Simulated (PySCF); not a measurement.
Isomers of C4H12GeO. The calculation used PySCF, PBE0-D3(BJ)/def2-SVP geometry optimisation, gas phase. One conformer each; no zero-point energy, no entropy. No frequencies were run at this level. Point groups hold within 0.08 Å.

Question: Order them by energy at this level, lowest first, and give relative energies in kcal/mol.
A. GeH2Me(OiPr) (`[CH3][GeH2][O]C(C)C`)
B. Ge(OMe)Me3 (`C[O][Ge]([CH3])([CH3])[CH3]`)
C. `[CH3:1][CH2:2][C@@H:3]([CH3:4])[O:5][GeH3:6]` with C1–C2–C3–C4 178°, C2–C3–O5–Ge6 157°
D. Ge(OtBu)H3, `CC(C)(C)[O][GeH3]`

Answer: B (0.0), A (7.7), D (12.9), C (14.3).

Neighbours under 2.5 kcal/mol apart ([H][Ge]([H])([H])[O]C(C)(C)C and CC[C@@H](C)[O][GeH3]) can change places with a better method, another conformer or zero-point energy.

```tsv
SMILES	E (Eh)	E rel (kcal/mol)	dipole (D)	point group	A, B, C (MHz)
C[O][Ge]([CH3])([CH3])[CH3]	-2310.94537	0.0	1.58	near Cs	2834, 1870, 1868
[H][Ge]([H])([CH3])[O]C(C)C	-2310.93316	7.7	0.82	C1	5097, 1179, 1028
[H][Ge]([H])([H])[O]C(C)(C)C	-2310.92485	12.9	1.14	C1	4314, 1203, 1203
CC[C@@H](C)[O][GeH3]	-2310.92252	14.3	1.07	C1	3805, 1162, 940.3
```

Question: As an exercise, what shares would exp(−E/RT) give at 1000 K from these electronic energies alone (no entropy, no degeneracies)?

Answer: RT = 1.987 kcal/mol: C[O][Ge]([CH3])([CH3])[CH3] 97.7 %, [H][Ge]([H])([CH3])[O]C(C)C 2.1 %, [H][Ge]([H])([H])[O]C(C)(C)C 0.1 %, CC[C@@H](C)[O][GeH3] 0.1 %.

Timing: 4 timed runs behind this (PBE0-D3(BJ)/def2-SVP geometry optimisation; inputs of 18 atoms) took 1.8 to 4.3 min of wall time each, on one thread of various AMD EPYC, Arm Neoverse and Intel Xeon processors (where recorded). Some hosts were shared with other jobs.
